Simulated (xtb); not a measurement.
xtb input (GFN2-xTB):

```bash
xtb mol.xyz --gfn 2 --sp --chrg 0 --uhf 1
```
mol.xyz:
```
17

C     -3.23297120     1.06254893     0.15580771
C     -2.27107976     0.04754257    -0.34060018
C     -0.84961825     0.22114586     0.24526310
C      0.11530059    -0.83249670    -0.28563869
S      1.80161820    -0.73824508     0.38862328
C      2.38964608     0.78505379    -0.39861719
H     -3.32636515     2.02415207    -0.33056070
H     -3.74782357     0.92455730     1.09698490
H     -2.20040595     0.09628848    -1.43211383
H     -2.62151285    -0.95937499    -0.09056590
H     -0.48603477     1.22142148     0.00034672
H     -0.89031795     0.15979780     1.33457394
H      0.17369700    -0.79297857    -1.37651811
H     -0.23296163    -1.83275768    -0.01954320
H      3.43845486     0.89402648    -0.12629982
H      1.84547968     1.66054118    -0.04728129
H      2.31423440     0.71348112    -1.48428386
```

End of the output:

```
         :::::::::::::::::::::::::::::::::::::::::::::::::::::
         ::                     SUMMARY                     ::
         :::::::::::::::::::::::::::::::::::::::::::::::::::::
         :: total energy             -19.464527343623 Eh    ::
         :: gradient norm              0.019058440081 Eh/a0 ::
         :: HOMO-LUMO gap              3.218365766582 eV    ::
         ::.................................................::
         :: SCC energy               -19.708665511018 Eh    ::
         :: -> isotropic ES            0.004924320270 Eh    ::
         :: -> anisotropic ES          0.004108253605 Eh    ::
         :: -> anisotropic XC          0.015776090887 Eh    ::
         :: -> dispersion             -0.010209515646 Eh    ::
         :: repulsion energy           0.244138167396 Eh    ::
         :: add. restraining           0.000000000000 Eh    ::
         :: total charge              -0.000000000000 e     ::
         :::::::::::::::::::::::::::::::::::::::::::::::::::::

           -------------------------------------------------
          |                Property Printout                |
           -------------------------------------------------

    * Orbital Energies and Occupations

         #    Occupation            Energy/Eh            Energy/eV
      -------------------------------------------------------------
         1        2.0000           -0.7084915             -19.2790
       ...           ...                  ...                  ...
         7        2.0000           -0.5313782             -14.4595
         8        2.0000           -0.5098890             -13.8748
         9        2.0000           -0.5045190             -13.7287
        10        2.0000           -0.5006739             -13.6240
        11        2.0000           -0.4941666             -13.4470
        12        2.0000           -0.4830111             -13.1434
        13        2.0000           -0.4697518             -12.7826
        14        2.0000           -0.4566112             -12.4250
        15        2.0000           -0.4504601             -12.2576
        16        2.0000           -0.4403730             -11.9832
        17        2.0000           -0.4312363             -11.7345
        18        2.0000           -0.3580163              -9.7421
        19        1.0000           -0.3156978              -8.5906 (HOMO)
        20                         -0.1974250              -5.3722 (LUMO)
        21                         -0.1355198              -3.6877
        22                         -0.0076203              -0.2074
        23                          0.0038201               0.1040
        24                          0.0185330               0.5043
        25                          0.0890509               2.4232
        26                          0.1010870               2.7507
        27                          0.1086150               2.9556
        28                          0.1387854               3.7765
        29                          0.1479917               4.0271
        30                          0.1525417               4.1509
       ...                                ...                  ...
        40                          0.4258152              11.5870
      -------------------------------------------------------------
                  HL-Gap            0.1182728 Eh            3.2184 eV
             Fermi-level           -0.2967092 Eh           -8.0739 eV

     #   Z          covCN         q      C6AA      α(0)
     1   6 C        2.831    -0.109    30.750     9.087
     2   6 C        3.800    -0.045    21.389     6.585
     3   6 C        3.817    -0.052    21.486     6.597
     4   6 C        3.795    -0.004    20.655     6.472
     5  16 S        1.958    -0.206   149.817    20.601
     6   6 C        3.743    -0.047    21.491     6.613
     7   1 H        0.925     0.032     2.552     2.498
     8   1 H        0.925     0.034     2.534     2.489
     9   1 H        0.924     0.037     2.484     2.465
    10   1 H        0.924     0.040     2.453     2.449
    11   1 H        0.924     0.037     2.492     2.469
    12   1 H        0.924     0.045     2.389     2.417
    13   1 H        0.924     0.039     2.465     2.455
    14   1 H        0.925     0.050     2.318     2.381
    15   1 H        0.925     0.057     2.230     2.335
    16   1 H        0.925     0.046     2.370     2.407
    17   1 H        0.925     0.046     2.370     2.408

 Mol. C6AA /au·bohr⁶  :       2833.661387
 Mol. C8AA /au·bohr⁸  :      74821.546226
 Mol. α(0) /au        :         82.727974

Wiberg/Mayer (AO) data.
largest (>0.10) Wiberg bond orders for each atom

 ---------------------------------------------------------------------------
     #   Z sym  total        # sym  WBO       # sym  WBO       # sym  WBO
 ---------------------------------------------------------------------------
     1   6 C    3.170 --     2 C    1.097     7 H    0.986     8 H    0.986
     2   6 C    3.996 --     1 C    1.097     9 H    0.967    10 H    0.966
                             3 C    0.944
     3   6 C    3.990 --     4 C    1.009    12 H    0.978    11 H    0.976
                             2 C    0.944
     4   6 C    3.979 --     3 C    1.009     5 S    0.988    13 H    0.974
                            14 H    0.971
     5  16 S    2.082 --     6 C    1.012     4 C    0.988
     6   6 C    3.981 --     5 S    1.012    17 H    0.984    16 H    0.983
                            15 H    0.981
     7   1 H    0.999 --     1 C    0.986
     8   1 H    0.999 --     1 C    0.986
     9   1 H    0.998 --     2 C    0.967
    10   1 H    0.998 --     2 C    0.966
    11   1 H    0.999 --     3 C    0.976
    12   1 H    0.998 --     3 C    0.978
    13   1 H    0.998 --     4 C    0.974
    14   1 H    0.997 --     4 C    0.971
    15   1 H    0.997 --     6 C    0.981
    16   1 H    0.998 --     6 C    0.983
    17   1 H    0.998 --     6 C    0.984
 ---------------------------------------------------------------------------

Topologies differ in total number of bonds
Writing topology from bond orders to xtbtopo.mol

molecular dipole:
                 x           y           z       tot (Debye)
 q only:       -0.147       0.266      -0.336
   full:       -0.281       0.518      -0.577       2.095
molecular quadrupole (traceless):
                xx          xy          yy          xz          yz          zz
Note: The following floating-point exceptions are signalling: IEEE_UNDERFLOW_FLAG IEEE_DENORMAL
normal termination of xtb
 q only:       -1.015       3.824       0.634      -1.571       0.313       0.381
  q+dip:       -3.569       5.488       1.358      -3.888       0.731       2.211
   full:       -2.569       5.973       1.230      -3.255       0.537       1.339

           -------------------------------------------------
          | TOTAL ENERGY              -19.464527343623 Eh   |
          | GRADIENT NORM               0.019058440081 Eh/α |
          | HOMO-LUMO GAP               3.218365766582 eV   |
           -------------------------------------------------

------------------------------------------------------------------------
------------------------------------------------------------------------
 total:
 SCF:
```
